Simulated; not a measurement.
A set of 12 reactions (group exchange), with CCSD(T)/CBS values in kJ/mol:

```csv
reaction,ΔE
`CCCC(C)CC` + `[CH2]1[AlH][S]1` → `[CH3][Al]1[CH2][S]1` + `CCC(C)CC`,-45.9
`BB1C=NC1` + `[AlH2][SiH3]` → `[BH2][AlH][SiH3]` + `B1C=NC1`,17.9
`C#CCCF` + `[SiH3]CI` → `FC[SiH2]CI` + `C#CC`,-15.9
`FCC([SiH3])Cl` + `N=CCl` → `N=C([SiH3])Cl` + `FCCCl`,-19.6
`BC(=C)O[SiH2]F` + `BB` → `BB[SiH2]F` + `BC(=C)O`,104.3
`C[CH]([AlH2])CO` + `N[SiH](N)[SiH3]` → `N[Si](N)([AlH2])[SiH3]` + `CCCO`,-7.5
`N[SiH2][NH][GeH2][NH2]` + `[CH3][SnH3]` → `[CH3][SnH2][SiH2]N` + `[NH2][GeH2][NH2]`,58.1
`FC([SiH3])[SeH]` + `C=O` → `O=CC([SiH3])[SeH]` + H–F,-103.2
`CCCC(C)CC` + `CC(C)C(C)C` → `CCCC(C)C(C)C` + `CCC(C)C`,-0.4
`[F][Sn]([F])([F])[GeH3]` + `CC(Cl)CF` → `FC[CH](Cl)[GeH3]` + `[CH3][Sn]([F])([F])[F]`,48.3
`FB1SC1[SiH3]` + `N=C[SiH3]` → `N=C([SiH3])[SiH3]` + `FB1CS1`,17.9
`C[S][AlH][Cl]` + CH₄ → `[CH3][AlH][S]C` + HCl,170.9
```

Calculated with an electronic-structure code (gas phase, PBE0-D4/def2-TZVP geometries, no zero-point term in ΔE). CCSD(T)/CBS is the MP2 limit (def2-TZVPP, def2-QZVPP) plus CCSD(T) − MP2 in def2-TZVPP, frozen cores. This one scheme is used for every species. DFT in def2-TZVPP. B3LYP here is the variant with VWN-RPA as its local correlation; programs differ in this. Elements past krypton have def2 core potentials. For Ge, I, Se, Sn outer-core shells are correlated without core-valence functions, which leaves a few kJ/mol of doubt a bond. Scalar relativity is left out up to krypton. Each species was taken in one conformer, which may not be the lowest. Close contacts that the SMILES don't draw, and that count in the energies: N···B 1.93 Å in `BB1C=NC1`; N···B 1.89 Å in `B1C=NC1`.

**Question.** Give the mean, mean absolute and largest difference (level minus CCSD(T)/CBS, kJ/mol) for: PBE-D4, PBE0-D4, B3LYP-D4, ωB97X-V, ωB97M-V, PBE, PBE0, B3LYP, MP2/def2-TZVPP, SCS-MP2/def2-TZVPP, CCSD/def2-TZVPP, CCSD(T)/def2-TZVPP, MP2/def2-QZVPP, HF/CBS(def2). (An estimate is asked.)

**Answer.** The program gave:
| level | mean | mean absolute | largest |
| --- | --- | --- | --- |
| PBE-D4 | -4.9 | 8.2 | -28.7 |
| PBE0-D4 | -2.5 | 5.2 | -17.9 |
| B3LYP-D4 | 1.1 | 4.0 | 14.7 |
| ωB97X-V | 2.3 | 3.2 | 15.8 |
| ωB97M-V | 2.5 | 3.7 | 11.8 |
| PBE | -4.6 | 9.1 | -31.5 |
| PBE0 | -2.2 | 5.7 | -20.4 |
| B3LYP | 1.6 | 5.8 | 25.8 |
| MP2/def2-TZVPP | 1.3 | 4.6 | -12.7 |
| SCS-MP2/def2-TZVPP | 3.2 | 3.8 | 10.8 |
| CCSD/def2-TZVPP | 1.9 | 2.4 | 7.7 |
| CCSD(T)/def2-TZVPP | 0.6 | 1.7 | 6.7 |
| MP2/def2-QZVPP | 1.0 | 4.4 | -14.5 |
| HF/CBS(def2) | 9.8 | 10.3 | 32.0 |

The largest T1 diagnostic in the set is 0.015, for `C=O` (customary mark 0.02).

CCSD(T)/CBS is a level of theory with its own doubt, and the functionals carry their triple-zeta basis error, so these figures describe this set and don't rank the functionals.

Wall times of runs on species here (2 to 26 atoms): PBE-D4/def2-TZVPP single point (47 runs), 0.2 to 20 s each on 2 to 6 threads, plus one NVIDIA H100 GPU for 6 of the runs; CCSD(T)/def2-QZVPP single point (6 runs), 0.75 to 8 s each on 2 threads, plus one NVIDIA H100 GPU for 2 of the runs; MP2/def2-QZVPP single point (39 runs), 3.2 to 74 s each on 2 to 6 threads, plus one NVIDIA H100 GPU for 8 of the runs; PBE0-D4/def2-TZVP vibrational analysis (30 runs), 1.2 s to 6.5 min each on 2 to 4 threads. They ran on various AMD EPYC, Arm Neoverse and Intel Xeon processors (where recorded). Some hosts and some GPUs were shared, so the times are rough. The program was a development build.
